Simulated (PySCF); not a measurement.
C$_{3}$H$_{10}$Si$_{2}$ (SMILES C[SiH2]/C=C/[SiH3]), singlet, at a GFN2-xTB geometry; PBE0/6-31G, SS(V)PE(2-propanol) (PySCF).

The PySCF input:
```python
from pyscf import gto, scf, dft, solvent

mol = gto.M(
    atom='''
Si    2.79365590    0.31661071    0.01313599
C     1.06151391   -0.39745580    0.18123767
C    -0.06852056    0.30583981    0.23028639
Si   -1.80410188   -0.41146223    0.38937679
C    -2.85975085    0.21489964   -1.06101629
H     2.72292288    1.77875795   -0.01627526
H     3.40095392   -0.17413984   -1.22825164
H     3.60761049   -0.12031504    1.15149093
H     0.98572975   -1.47850157    0.24028741
H     0.00891685    1.38717753    0.17228491
H    -1.73923356   -1.87823205    0.36846209
H    -2.40000045    0.03794665    1.65677991
H    -2.91554934    1.29995008   -1.06885160
H    -2.44942011   -0.09951458   -2.01679915
H    -3.87514197   -0.16490995   -0.99735330
''',
    basis='6-31g',
    verbose=4,
)

mf = dft.RKS(mol)
mf.xc = 'pbe0'
mf = mf.PCM()
mf.with_solvent.method = 'SS(V)PE'
mf.with_solvent.eps = 19.264
mf.kernel()
mf.analyze()
```

**Question.** Write the output that PySCF gives for this input, abridged.

**Answer.** 
```
PySCF version 2.14.0

[INPUT] verbose = 4
[INPUT] num. atoms = 15
[INPUT] num. electrons = 56
[INPUT] charge = 0
[INPUT] spin (= nelec alpha-beta = 2S) = 0
[INPUT] symmetry False subgroup None
[INPUT] Mole.unit = angstrom
[INPUT] Symbol           X                Y                Z      unit          X                Y                Z       unit  Magmom
[...]
nuclear repulsion = 256.919321683242
number of shells = 49
number of NR pGTOs = 198
number of NR cGTOs = 73
basis = 6-31g
ecp = {}

******** <class 'pyscf.solvent._attach_solvent.PCMRKS'> ********
method = PCMRKS
initial guess = minao
damping factor = 0
level_shift factor = 0
DIIS = <class 'pyscf.scf.diis.CDIIS'>
diis_start_cycle = 1
diis_space = 8
diis_damp = 0
SCF conv_tol = 1e-09
SCF conv_tol_grad = None
SCF max_cycles = 50
direct_scf = True
direct_scf_tol = 1e-13
XC library pyscf.dft.libxc version 7.1.2
    S. Lehtola, C. Steigemann, M. J. T. Oliveira, and M. A. L. Marques,  SoftwareX 7, 1–5 (2018)
XC functionals = pbe0
    C. Adamo and V. Barone,  J. Chem. Phys. 110, 6158 (1999)
    M. Ernzerhof and G. E. Scuseria,  J. Chem. Phys. 110, 5029 (1999)
radial grids:
    Treutler-Ahlrichs [JCP 102, 346 (1995); DOI:10.1063/1.469408] (M4) radial grids

becke partition: Becke, JCP 88, 2547 (1988); DOI:10.1063/1.454033
pruning grids: <function nwchem_prune>
grids dens level: 3
symmetrized grids: False
atomic radii adjust function: <function treutler_atomic_radii_adjust>
small_rho_cutoff = 0
******** <class 'pyscf.solvent.pcm.PCM'> (In testing) ********

WARN: PCM is an experimental feature. It is still in testing.
Features and APIs may be changed in the future.

lebedev_order = 29 (302 grids per sphere)
eps = 19.264
frozen = False
Set gradient conv threshold to 3.16228e-05
Initial guess from minao.
tot grids = 178800
PCM E_diel = -0.000460398645930382
Solvent Energy = -0.000460398645930382
init E= -698.878599170586
[...]
PCM E_diel = -0.00285939276008297
Solvent Energy = -0.00285939276008297
cycle= 1 E= -698.72975878074  delta_E= 0.149  |g|= 0.373  |ddm|= 3.25
[...]
PCM E_diel = -0.00179412442715253
Solvent Energy = -0.00179412442715253
cycle= 2 E= -698.723852190398  delta_E= 0.00591  |g|= 0.395  |ddm|= 0.749
[...]
PCM E_diel = -0.00191621953086802
Solvent Energy = -0.00191621953086802
cycle= 3 E= -698.768723264805  delta_E= -0.0449  |g|= 0.0136  |ddm|= 0.409
[...]
PCM E_diel = -0.0019421238216138
Solvent Energy = -0.0019421238216138
cycle= 4 E= -698.768769450958  delta_E= -4.62e-05  |g|= 0.00803  |ddm|= 0.0251
[...]
PCM E_diel = -0.00193585412876623
Solvent Energy = -0.00193585412876623
cycle= 5 E= -698.768785964222  delta_E= -1.65e-05  |g|= 0.0024  |ddm|= 0.00921
[...]
PCM E_diel = -0.00193614152774302
Solvent Energy = -0.00193614152774302
cycle= 6 E= -698.768787570423  delta_E= -1.61e-06  |g|= 0.000285  |ddm|= 0.00258
[...]
PCM E_diel = -0.00193638193073586
Solvent Energy = -0.00193638193073586
cycle= 7 E= -698.768787595774  delta_E= -2.54e-08  |g|= 9.89e-05  |ddm|= 0.000484
[...]
PCM E_diel = -0.00193626594893812
Solvent Energy = -0.00193626594893812
cycle= 8 E= -698.768787598476  delta_E= -2.7e-09  |g|= 2.48e-05  |ddm|= 0.00013
[...]
PCM E_diel = -0.00193635338015681
Solvent Energy = -0.00193635338015681
cycle= 9 E= -698.768787598679  delta_E= -2.03e-10  |g|= 1.27e-06  |ddm|= 3.74e-05
[...]
PCM E_diel = -0.00193635487448344
Solvent Energy = -0.00193635487448344
Extra cycle  E= -698.768787598676  delta_E= 2.5e-12  |g|= 1.08e-06  |ddm|= 3.75e-06
converged SCF energy = -698.768787598676
**** SCF Summaries ****
Total Energy =                        -698.768787598676340
Nuclear Repulsion Energy =             256.919321683242288
One-electron Energy =                -1472.961961752097977
Two-electron Energy =                  517.275788825053837
Two-electron Coulomb Energy =          578.704049521461911
DFT Exchange-Correlation Energy =      -61.428260696408074
HOMO-LUMO gap [eV] =                     7.445754094965539
**** MO energy ****
[...]
 ** Mulliken pop on meta-lowdin orthogonal AOs  **
 ** Mulliken pop  **
 ** Mulliken atomic charges  **
charge of    0Si =      0.34013
charge of    1C =     -0.29844
charge of    2C =     -0.30335
charge of    3Si =      0.51069
charge of    4C =     -0.56522
charge of    5H =     -0.05733
charge of    6H =     -0.05826
charge of    7H =     -0.05776
charge of    8H =      0.12291
charge of    9H =      0.12146
charge of   10H =     -0.07461
charge of   11H =     -0.07558
charge of   12H =      0.13125
charge of   13H =      0.13162
charge of   14H =      0.13249
Dipole moment(X, Y, Z, Debye): -0.53046,  0.24115, -0.55472
```
